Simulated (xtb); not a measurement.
xtb input:

```bash
xtb mol.xyz --gfn 2 --sp --chrg -1 --uhf 0
```
mol.xyz:
```
6

Al     0.51373138    -0.10586590     0.27596507
C     -0.06661567     1.32950840    -0.95262906
H     -0.92803417     1.84076126    -0.51366780
H     -0.38376505     0.87718242    -1.89651772
H      0.71765315     2.05903835    -1.15229376
F     -0.63162976    -1.26419730     0.63230086
```

Problem. Which total energy does the run end on?

Solution. -9.63470 Eh (GFN2-xTB).

This state (charge -1, singlet) is run at the relaxed geometry of the species with charge 0 and multiplicity 2.
